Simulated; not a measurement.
Isolated molecules relaxed with PBE0-D4/def2-TZVP; ΔE leaves out vibrations. CCSD(T)/CBS is the MP2 limit (def2-TZVPP, def2-QZVPP) plus CCSD(T) − MP2 in def2-TZVPP, frozen cores. This one scheme is used for every species. DFT in def2-TZVPP. B3LYP here is the variant with VWN-RPA as its local correlation; programs differ in this. Elements past krypton have def2 core potentials. For I outer-core shells are correlated without core-valence functions, which leaves a few kJ/mol of doubt a bond. Each species was taken in one conformer, which may not be the lowest. Close contacts that the SMILES don't draw, and that count in the energies: Al···I 2.94 Å in `C=C(I)[CH2][AlH2]`.

`C[O][AlH2]` + `C=C(C)I` → `C=C(I)[CH2][AlH2]` + CH₃OH  (formal exchange of groups at the Al–O bond)

```tsv
level	ΔE (kcal/mol)	difference from CCSD(T)/CBS
PBE0-D4	27.2	-2.5
B3LYP-D4	31.7	2.0
ωB97X-V	31.1	1.4
PBE	27.4	-2.3
SCS-MP2/def2-TZVPP	32.1	2.4
CCSD/def2-TZVPP	32.2	2.5
HF/def2-QZVPP	38.7	9.0
MP2/def2-QZVPP	29.7	0.0
MP2/CBS(def2)	29.2	-0.5
CCSD/CBS(def2)	31.2	1.5
CCSD(T)/CBS	29.7	0
```

Largest T1 diagnostic among the species: 0.012.

In def2-TZVPP, CCSD(T) changes the Hartree–Fock value by −7.8 kcal/mol (the triples alone add −1.5 kcal/mol) and MP2 changes it by −8.3 kcal/mol. The D4 term adds −2.0 kcal/mol with B3LYP and −1.1 kcal/mol with PBE0; it sums over pairs of atoms, weighted by their polarisabilities, and B3LYP, whose exchange is more repulsive, gets the larger term.

CCSD(T)/CBS has its own doubt, a few kJ/mol and more with outer-core shells, so smaller differences from it don't rank the levels.

Wall times of runs on species here (6 to 11 atoms): PBE0-D4/def2-TZVPP single point (4 runs), 0.9 to 4.1 s each on 2 to 4 threads; wB97X-V/def2-TZVPP single point (4 runs), 2.7 to 11 s each on 2 to 4 threads; PBE0-D4/def2-TZVP vibrational analysis (3 runs), 27 s to 4 min each on 2 to 4 threads; CCSD(T)/def2-QZVPP single point, 87 s on 2 threads. They ran on Arm Neoverse V1 or Arm Neoverse V2 (where recorded). Some hosts were shared with other jobs. The program was a development build.
